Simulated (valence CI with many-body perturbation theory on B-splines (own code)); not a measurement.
## Rf LVI: magnetic and hyperfine properties of the levels

Computed by configuration interaction combined with many-body perturbation theory (CI+MBPT): three valence electrons over a frozen Dirac-Fock core [Kr] 4d10, a basis of 8 s, 8 p, 9 d, 9 f, 6 g, 3 h, 2 i functions for each j, with the one-electron correlation potential Σ1 (screened to all orders), the two-electron term Σ2, the three-electron term Σ3, Breit, model QED; selected single and double excitations, second order for the rest (own B-spline code, finite nucleus).

The last digits are not significant, and no measured levels were compared; by estimate large intervals hold to a few tenths of a per cent, small ones and those within an open d or f shell to about a per cent. Core correlation moves these levels by up to 9400 cm⁻¹, and in measured spectra 5 to 20 % of such shifts remained as error; rates that hang on mixing are uncertain with them. Only levels of the ground parity were solved; by the run's estimate the other parity begins above the list, which can be wrong where configurations are misplaced. The start configuration was taken from a lighter ion of the sequence.

A/g_I is the dipole constant over the nuclear g factor μ/I (μ in nuclear magnetons, uniformly magnetised nucleus), B/Q the quadrupole constant per barn. Both hold the static response of the core; the bare values leave it out. Large factors of s and p1/2 electrons are usually good to 5 to 10 %; those of open d and f shells near neutrality can be off by tens of per cent, and small factors of p3/2, d and f electrons come from cancelling terms and can be off by a factor of two or in sign, in half-filled shells by more. B is blank for J = 1/2, where it vanishes, and for nearly pure S terms. Energies count from the lowest level.

Levels are named by their leading jj configuration (3d3/2^4 stands for four electrons in 3d with j = 3/2), which in mixed levels can hold well under half, so a name can repeat and another be missing. Letters in brackets count levels of one name in rising energy.

```csv
Level,E (cm⁻¹),g,A/g_I (MHz),A/g_I bare,B/Q (MHz/b),B/Q bare
(4f5/2^3) J=9/2,0,0.816,21800,21400,2130,1960
(4f5/2^3) J=3/2,72101,0.806,22000,21600,-1110,-1010
(4f5/2^3) J=5/2,119210,0.808,21900,21500,1450,1340
(4f5/2^2 4f7/2) J=11/2 [a],221760,0.975,16200,16500,7260,6470
(4f5/2^2 4f7/2) J=9/2 [a],258580,0.988,16300,16700,-6930,-6340
(4f5/2^2 4f7/2) J=13/2,285190,0.994,16000,16500,24900,22500
(4f5/2^2 4f7/2) J=5/2 [a],286700,0.996,15200,15500,-14500,-13200
(4f5/2^2 4f7/2) J=3/2 [a],289430,1.249,7360,8840,-8480,-7870
(4f5/2^2 4f7/2) J=7/2 [a],290150,0.983,16300,16700,-16700,-15200
(4f5/2^2 4f7/2) J=15/2,318420,1.010,15800,16300,42400,38300
(4f5/2^2 4f7/2) J=7/2 [b],323840,1.062,12900,13500,7270,6410
(4f5/2^2 4f7/2) J=5/2 [b],344110,1.079,13100,13900,16300,15000
(4f5/2^2 4f7/2) J=1/2,344240,0.222,46500,44300,,
(4f5/2^2 4f7/2) J=3/2 [b],345230,1.036,15000,15600,5500,5100
(4f5/2^2 4f7/2) J=11/2 [b],347260,1.031,14600,15100,16500,14600
(4f5/2^2 4f7/2) J=9/2 [b],374910,1.056,13600,14300,18500,16600
(4f5/2 4f7/2^2) J=13/2 [a],472280,1.051,13100,13600,16000,14400
(4f5/2^2 4f7/2) J=7/2 [c],483750,1.206,9010,10400,37400,33800
(4f5/2 4f7/2^2) J=9/2 [a],510090,1.068,13400,14100,-10900,-9770
(4f5/2 4f7/2^2) J=15/2,519480,1.072,12900,13600,30000,26900
(4f5/2 4f7/2^2) J=11/2 [a],521260,1.093,11700,12400,2600,2090
(4f5/2 4f7/2^2) J=7/2 [a],523690,1.069,12700,13300,-15100,-13700
(4f5/2 4f7/2^2) J=3/2 [a],533580,1.287,4050,5400,-2930,-2550
(4f5/2 4f7/2^2) J=5/2 [a],555470,1.166,9450,10500,-17600,-16000
(4f5/2 4f7/2^2) J=9/2 [b],557220,1.103,11000,11700,10900,9750
(4f5/2 4f7/2^2) J=1/2,573950,0.422,36800,35100,,
(4f5/2 4f7/2^2) J=11/2 [b],574910,1.079,13100,13800,5210,4660
(4f5/2 4f7/2^2) J=13/2 [b],580140,1.047,13900,14500,21100,19200
(4f5/2 4f7/2^2) J=17/2,588570,1.050,13600,14200,56000,50700
(4f5/2 4f7/2^2) J=3/2 [b],594940,0.998,15600,16000,14400,12900
(4f5/2 4f7/2^2) J=5/2 [b],607760,0.970,17400,17800,-1260,-978
(4f5/2 4f7/2^2) J=7/2 [b],627640,1.177,6800,7540,38500,34800
(4f5/2 4f7/2^2) J=9/2 [c],651500,1.063,13800,14600,9730,8930
(4f5/2 4f7/2^2) J=7/2 [c],676580,1.045,15000,15800,11000,9960
(4f7/2^3) J=15/2,740150,1.099,11000,11600,24800,22300
(4f5/2 4f7/2^2) J=5/2 [c],757200,0.990,17500,18100,33800,30600
(4f7/2^3) J=9/2,773360,1.117,10700,11500,-11100,-9940
(4f7/2^3) J=11/2,798470,1.120,10600,11400,4480,4060
(4f7/2^3) J=3/2,802550,1.105,10800,11500,-17300,-15500
(4f7/2^3) J=5/2,889180,1.015,13300,13500,31400,28300
```

Cost: the run behind this took 2.2 min of wall time on one thread of Intel Xeon Platinum 8259CL (Skylake/Cascade Lake). The host was shared, so the time is rough.
